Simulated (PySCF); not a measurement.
The aim was a calculation of C$_{3}$H$_{9}$Bi, charge +1, doublet, geometry from GFN2-xTB (such geometries of metal compounds can be far from the true shape) (a state made from the parent by changing its charge; the spin is typed, not shown lowest) (core potentials on Bi) with B3LYP/def2-SV(P) in PySCF.

PySCF was given this input:
```python
from pyscf import gto, scf, dft

mol = gto.Mole()
mol.atom = '''
    Bi   -0.00411147   -0.00322440    0.25970890
    C    -1.13452425   -1.65898461   -0.78325218
    H    -0.81926694   -1.63952124   -1.81869232
    H    -2.19454387   -1.47210613   -0.69837372
    H    -0.88554374   -2.60966664   -0.33571842
    C    -0.85991308    1.83641958   -0.73550786
    H    -0.98711781    1.58728817   -1.78128736
    H    -0.16954009    2.65778581   -0.61504137
    H    -1.81355033    2.08156882   -0.29216606
    C     2.02979095   -0.14970909   -0.71441939
    H     1.89114326    0.11870445   -1.75395450
    H     2.39472154   -1.16165233   -0.62186632
    H     2.71282825    0.53886878   -0.23966192
'''
mol.basis = 'def2-sv(p)'
mol.charge = 1
mol.spin = 1
mol.verbose = 4
mol.build()

mf = dft.UKS(mol)
mf.xc = 'b3lyp'
mf.kernel()
```

What the program printed (banner, timings and long lists left out):

```
cycle= 8 E= -3363.82517047515  delta_E= -0.845  |g|= 0.0849  |ddm|=   15
cycle= 9 E= -3363.82789900382  delta_E= -0.00273  |g|= 0.0571  |ddm|= 2.18
cycle= 10 E= -3363.83107972713  delta_E= -0.00318  |g|= 0.0128  |ddm|= 1.42
cycle= 11 E= -3363.83118774326  delta_E= -0.000108  |g|= 0.00883  |ddm|= 0.386
cycle= 12 E= -3363.83129650863  delta_E= -0.000109  |g|= 0.00267  |ddm|= 0.351
cycle= 13 E= -3363.83131235899  delta_E= -1.59e-05  |g|= 0.00189  |ddm|= 0.113
cycle= 14 E= -3363.83132584158  delta_E= -1.35e-05  |g|= 0.00188  |ddm|= 0.127
cycle= 15 E= -3363.83134650671  delta_E= -2.07e-05  |g|= 0.00173  |ddm|= 0.21
cycle= 16 E= -3363.83138190291  delta_E= -3.54e-05  |g|= 0.00168  |ddm|= 0.413
cycle= 17 E= -3363.83141514905  delta_E= -3.32e-05  |g|= 0.0016  |ddm|= 0.46
cycle= 18 E= -3363.83140182938  delta_E= 1.33e-05  |g|= 0.00123  |ddm|= 0.211
cycle= 19 E= -3363.83141625586  delta_E= -1.44e-05  |g|= 0.0014  |ddm|= 0.21
cycle= 20 E= -3363.83144820839  delta_E= -3.2e-05  |g|= 0.0011  |ddm|= 0.523
cycle= 21 E= -3363.83145064308  delta_E= -2.43e-06  |g|= 0.0012  |ddm|= 0.0543
cycle= 22 E= -3363.83148580477  delta_E= -3.52e-05  |g|= 0.00194  |ddm|= 0.806
cycle= 23 E= -3363.83149020732  delta_E= -4.4e-06  |g|= 0.00168  |ddm|= 0.091
cycle= 24 E= -3363.83149120855  delta_E= -1e-06  |g|= 0.000804  |ddm|= 0.0799
cycle= 25 E= -3363.83150459162  delta_E= -1.34e-05  |g|= 0.000769  |ddm|= 0.401
cycle= 26 E= -3363.83150694637  delta_E= -2.35e-06  |g|= 0.000515  |ddm|= 0.074
cycle= 27 E= -3363.83151130929  delta_E= -4.36e-06  |g|= 0.000597  |ddm|= 0.165
cycle= 28 E= -3363.83151864648  delta_E= -7.34e-06  |g|= 0.000496  |ddm|= 0.302
cycle= 29 E= -3363.83152533981  delta_E= -6.69e-06  |g|= 0.000327  |ddm|= 0.326
cycle= 30 E= -3363.83152861001  delta_E= -3.27e-06  |g|= 0.000525  |ddm|= 0.229
cycle= 31 E= -3363.83153163528  delta_E= -3.03e-06  |g|= 0.000454  |ddm|= 0.244
cycle= 32 E= -3363.83152990477  delta_E= 1.73e-06  |g|= 0.000448  |ddm|= 0.165
cycle= 33 E= -3363.83153068787  delta_E= -7.83e-07  |g|= 0.000366  |ddm|= 0.0493
cycle= 34 E= -3363.83153160863  delta_E= -9.21e-07  |g|= 0.000355  |ddm|= 0.0651
cycle= 35 E= -3363.83153719531  delta_E= -5.59e-06  |g|= 0.000268  |ddm|= 0.48
cycle= 36 E= -3363.83153654887  delta_E= 6.46e-07  |g|= 0.000274  |ddm|= 0.0721
cycle= 37 E= -3363.83153902384  delta_E= -2.47e-06  |g|= 0.000328  |ddm|= 0.487
cycle= 38 E= -3363.83153918985  delta_E= -1.66e-07  |g|= 0.000287  |ddm|= 0.152
cycle= 39 E= -3363.83153941166  delta_E= -2.22e-07  |g|= 0.000112  |ddm|= 0.107
cycle= 40 E= -3363.83153946787  delta_E= -5.62e-08  |g|= 0.000171  |ddm|= 0.0569
cycle= 41 E= -3363.83153954539  delta_E= -7.75e-08  |g|= 9.94e-05  |ddm|= 0.0446
cycle= 42 E= -3363.83153958066  delta_E= -3.53e-08  |g|= 6.17e-05  |ddm|= 0.0269
cycle= 43 E= -3363.83153957726  delta_E= 3.39e-09  |g|= 5.8e-05  |ddm|= 0.0179
cycle= 44 E= -3363.83153960027  delta_E= -2.3e-08  |g|= 6.12e-05  |ddm|= 0.0141
cycle= 45 E= -3363.83153963134  delta_E= -3.11e-08  |g|= 5.97e-05  |ddm|= 0.0106
cycle= 46 E= -3363.83153968643  delta_E= -5.51e-08  |g|= 4.74e-05  |ddm|= 0.0266
cycle= 47 E= -3363.83153972986  delta_E= -4.34e-08  |g|= 4.69e-05  |ddm|= 0.0396
cycle= 48 E= -3363.8315397293  delta_E= 5.53e-10  |g|= 3.76e-05  |ddm|= 0.00244
cycle= 49 E= -3363.83153974973  delta_E= -2.04e-08  |g|= 3.68e-05  |ddm|= 0.023
cycle= 50 E= -3363.83153976733  delta_E= -1.76e-08  |g|= 3.04e-05  |ddm|= 0.0287
SCF not converged.
SCF energy = -3363.83153976733 after 50 cycles  <S^2> = 0.82671352  2S+1 = 2.0752961
```

Problem. Why isn't this the intended calculation, and what should change?

Solution. The core potential that belongs to the basis was left out. The run doesn't converge: `SCF not converged.`. Mend: add ecp for Bi.
```diff
 mol.basis = 'def2-sv(p)'
+mol.ecp = {'Bi': 'def2-sv(p)'}
 mol.charge = 1
```
The mended run converges to -334.01190 Eh.
